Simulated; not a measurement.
Program: an electronic-structure code. Geometries: PBE0-D4/def2-TZVP. ΔE: electronic, gas phase. CCSD(T)/CBS adds triple-zeta CCSD(T) − MP2 to the extrapolated MP2 energy (def2 sets, frozen cores). Functionals use def2-TZVPP. B3LYP here is the variant with VWN-RPA as its local correlation; programs differ in this. One conformer a species, not always the lowest.

Consider the redistribution: `N[Si@H](F)S[Si@@H](N)Cl` + `[CH3][AlH][CH3]` → `N[SiH2]S[SiH](N)Cl` + `[CH3][AlH][CH2]F`.

| level | ΔE (kJ/mol) | difference from CCSD(T)/CBS |
| --- | --- | --- |
| PBE-D4 | 247.3 | -20.9 |
| r2SCAN-D4 | 265.4 | -2.8 |
| PBE0-D4 | 256.2 | -12.0 |
| B3LYP-D4 | 257.1 | -11.1 |
| ωB97X-V | 257.1 | -11.1 |
| ωB97M-V | 262.2 | -6.0 |
| B2PLYP | 264.8 | -3.4 |
| PBE | 247.8 | -20.4 |
| r2SCAN | 265.5 | -2.7 |
| PBE0 | 256.8 | -11.4 |
| B3LYP | 257.9 | -10.3 |
| HF/def2-TZVPP | 268.7 | 0.5 |
| MP2/def2-TZVPP | 275.2 | 7.0 |
| SCS-MP2/def2-TZVPP | 267.9 | -0.3 |
| CCSD/def2-TZVPP | 265.8 | -2.4 |
| CCSD(T)/def2-TZVPP | 264.0 | -4.2 |
| HF/def2-QZVPP | 270.9 | 2.7 |
| MP2/def2-QZVPP | 278.3 | 10.1 |
| SCS-MP2/def2-QZVPP | 271.3 | 3.1 |
| HF/CBS(def2) | 271.2 | 3.0 |
| MP2/CBS(def2) | 279.4 | 11.2 |
| CCSD/CBS(def2) | 270.0 | 1.8 |
| CCSD(T)/CBS | 268.2 | 0 |

Largest T1 diagnostic among the species: 0.011.

From PBE to PBE0 (25 % exact exchange), in def2-TZVPP and without D4, ΔE moves by +9.0 kJ/mol.

CCSD(T)/CBS has its own doubt, a few kJ/mol and more with outer-core shells, so smaller differences from it don't rank the levels.

Wall-clock times of runs on species here (10 to 13 atoms): PBE0-D4/def2-TZVPP single point (4 runs), 2.5 to 12 s each on 2 threads, plus one NVIDIA H100 GPU for 2 of the runs; PBE0-D4/def2-TZVP vibrational analysis (2 runs), 90 s to 2.3 min each on 2 threads. They ran on AMD EPYC 7R13 or Arm Neoverse V2 (where recorded). Some hosts and some GPUs were shared, and the program was a development build.
